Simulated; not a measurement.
The numbers below are computed, except where a source is named.
Neutral rutherfordium, 104 electrons, occupied as [Rn] 5f13.5 6d2 7s2 7p0.5 (fractional occupations, a model configuration).

Level of theory: Dirac Kohn-Sham, BLYP, spin-unpolarised, spherical densities, finite nucleus; open shells fill j = l - 1/2 first; Fermi nuclear charge, rms radius 5.95 fm (estimated from 0.836 A^(1/3) + 0.57 fm) (a radial shooting solver on a logarithmic mesh with Libxc functionals).

Energy parts (eV):
total: -1053469.58
kinetic: 1397561.08
electron-nucleus: -2819227.33
Hartree: 384714.80
exchange-correlation: -16518.13

Orbitals (lengths in bohr, moments of r in powers of bohr):
| orbital | occ. | eigenvalue (eV) | <r^4> | small-component weight |
|---|---|---|---|---|
| 1s1/2 | 2 | -157135.7 | 9.893e-08 | 1.71e-01 |
| 2s1/2 | 2 | -30830.97 | 0.00001250 | 4.13e-02 |
| 2p1/2 | 2 | -29922.83 | 6.791e-06 | 4.17e-02 |
| 2p3/2 | 4 | -22729.73 | 0.00001646 | 3.32e-02 |
| 3s1/2 | 2 | -8078.056 | 0.0004451 | 1.44e-02 |
| 3p1/2 | 2 | -7646.854 | 0.0003663 | 1.44e-02 |
| 3p3/2 | 4 | -5937.491 | 0.0006946 | 1.19e-02 |
| 3d3/2 | 4 | -5260.494 | 0.0004254 | 1.18e-02 |
| 3d5/2 | 6 | -4942.955 | 0.0005050 | 1.12e-02 |
| 4s1/2 | 2 | -2202.848 | 0.008541 | 5.49e-03 |
| 4p1/2 | 2 | -1998.175 | 0.008391 | 5.40e-03 |
| 4p3/2 | 4 | -1526.045 | 0.01469 | 4.42e-03 |
| 4d3/2 | 4 | -1204.546 | 0.01438 | 4.20e-03 |
| 4d5/2 | 6 | -1122.861 | 0.01660 | 3.98e-03 |
| 4f5/2 | 6 | -699.3014 | 0.01469 | 3.63e-03 |
| 4f7/2 | 8 | -676.0901 | 0.01572 | 3.54e-03 |
| 5s1/2 | 2 | -523.8897 | 0.1335 | 1.97e-03 |
| 5p1/2 | 2 | -436.8125 | 0.1509 | 1.86e-03 |
| 5p3/2 | 4 | -310.0516 | 0.2678 | 1.48e-03 |
| 5d3/2 | 4 | -182.8141 | 0.3927 | 1.25e-03 |
| 5d5/2 | 6 | -164.2708 | 0.4622 | 1.16e-03 |
| 5f5/2 | 6 | -21.5797 | 2.033 | 7.02e-04 |
| 5f7/2 | 7.5 | -18.5398 | 2.370 | 6.67e-04 |
| 6s1/2 | 2 | -78.8824 | 3.025 | 4.97e-04 |
| 6p1/2 | 2 | -51.5615 | 4.638 | 4.08e-04 |
| 6p3/2 | 4 | -30.7049 | 10.52 | 2.73e-04 |
| 6d3/2 | 2 | -3.5423 | 118.6 | 1.02e-04 |
| 6d5/2 | 0 | -2.5251 | 194.5 | 8.26e-05 |
| 7s1/2 | 2 | -6.2591 | 216.3 | 5.78e-05 |
| 7p1/2 | 0.5 | -2.2017 | 858.5 | 2.93e-05 |
| 7p3/2 | 0 | -1.1000 | 2793 | 1.61e-05 |

The highest occupied level is 7p1/2 at -2.202 eV. The configuration is held as typed, so some empty levels lie below it. The electron density at the nucleus is 1.719e+07 e/bohr^3. The density falls to 0.001 e/bohr^3 at r = 5.03 bohr. Summed over all electrons, <r^2> = 92.31 bohr^2, which gives a Langevin (diamagnetic) susceptibility term of -73.1 x 10^-6 cm^3/mol.

Timing: the calculation behind this took 0.25 s (wall time) on one thread (processor not recorded).
